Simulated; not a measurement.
`[SiH3]O[CH2][ZnH]` + CH₃SH → `[SiH3]OCCS` + `[ZnH2]`  (formal exchange of groups at a C–Zn bond)

Isolated molecules relaxed with PBE0-D4/def2-TZVP; ΔE leaves out vibrations. CCSD(T)/CBS is the MP2 limit (def2-TZVPP, def2-QZVPP) plus CCSD(T) − MP2 in def2-TZVPP, frozen cores. This one scheme is used for every species. Functionals use def2-TZVPP. B3LYP here is the variant with VWN-RPA as its local correlation; programs differ in this. Scalar relativity is left out up to krypton. One conformer a species, not always the lowest.

```tsv
level	ΔE (kJ/mol)	difference from CCSD(T)/CBS
LDA (SPW92)	-12.9	-5.8
r2SCAN0-D4	-11.7	-4.6
BHLYP-D4	-13.1	-6.0
ωB97X-V	-11.4	-4.3
ωB97M-V	-10.0	-2.9
B2PLYP	-5.0	2.1
B3LYP	-2.6	4.5
MP2/def2-SVP	-15.5	-8.4
CCSD/def2-TZVPP	-10.6	-3.5
CCSD/CBS(def2)	-7.8	-0.7
CCSD(T)/CBS	-7.1	0
```

Largest T1 diagnostic among the species: 0.016.

From BLYP to BHLYP (50 % exact exchange), in def2-TZVPP and without D4, ΔE moves by −13.6 kJ/mol. At CCSD(T), def2-SVP lies −9.9 kJ/mol from the extrapolated value and def2-TZVPP −2.8 kJ/mol. Leaving LDA and LC-ωPBE aside and taking each functional with its dispersion term where it has one, the values, not all of them listed here, spread over 14.7 kJ/mol, from B97M-V to BLYP-D4. LDA lies −11.3 kJ/mol from PBE without D4.

CCSD(T)/CBS has its own doubt, a few kJ/mol, so smaller differences from it don't rank the levels.

Wall-clock times of runs on species here (3 to 13 atoms): BLYP-D4/def2-TZVPP single point (4 runs), 0.3 to 3 s each on 2 to 4 threads; CCSD(T)/def2-TZVPP single point (2 runs), 1.4 s to 5.9 min each on 4 threads. The processor was Intel Xeon 6975P-C (where recorded). Some hosts were shared, so the times are rough. The program was a development build.
